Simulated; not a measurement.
The protactinium ion Pa38+, configuration [Kr] 4d10 4f7. Calculated with a radial shooting solver on a logarithmic mesh with Libxc functionals: scalar-relativistic Kohn-Sham, PBE, spin-unpolarised, spherical densities, point nucleus.

Radial electron density D(r) = 4 pi r^2 rho(r):

```
   r/bohr * D(r) (the largest magnitude, 178, reaches the edge; | marks zero)
 0.001005 |      *
 0.001133 |       *
 0.001277 |        *
 0.001452 |         *
 0.001637 |           *
 0.001845 |             *
 0.002081 |               *
 0.002346 |                 *
 0.002645 |                   *
 0.002982 |                      *
 0.003362 |                         *
 0.003791 |                           *
 0.004274 |                              *
 0.004819 |                                 *
 0.005434 |                                   *
 0.006127 |                                     *
 0.006908 |                                      *
 0.007788 |                                       *
 0.008781 |                                        *
 0.009981 |                                       *
  0.01125 |                                      *
  0.01269 |                                     *
  0.01431 |                                    *
  0.01613 |                                   *
  0.01819 |                                   *
   0.0205 |                                   *
  0.02312 |                                      *
  0.02607 |                                         *
  0.02939 |                                             *
  0.03314 |                                                 *
  0.03736 |                                                    *
  0.04212 |                                                      *
   0.0475 |                                                     *
  0.05355 |                                                   *
  0.06038 |                                               *
  0.06862 |                                            *
  0.07737 |                                          *
  0.08724 |                                            *
  0.09836 |                                               *
   0.1109 |                                                  *
    0.125 |                                                   *
    0.141 |                                               *
    0.159 |                                        *
   0.1792 |                                 *
   0.2021 |                            *
   0.2278 |                           *
   0.2569 |                            *
   0.2896 |                              *
   0.3266 |                             *
   0.3682 |                        *
   0.4151 |                 *
   0.4718 |          *
    0.532 |     *
   0.5998 | *
   0.6763 |*
   0.7625 *
   0.8597 *
   0.9694 *
    1.093 *
```

D(r) has 4 maxima, at r = 0.00878, 0.0431, 0.119, 0.297 bohr, and minima at 0.0176, 0.0768, 0.221 bohr, inside which lie 1.85, 10.95, 30.04 electrons.

Time and hardware: the run behind this took 0.16 s of wall time on one thread of Arm Neoverse N1. The host was shared with other jobs, which can slow a run.
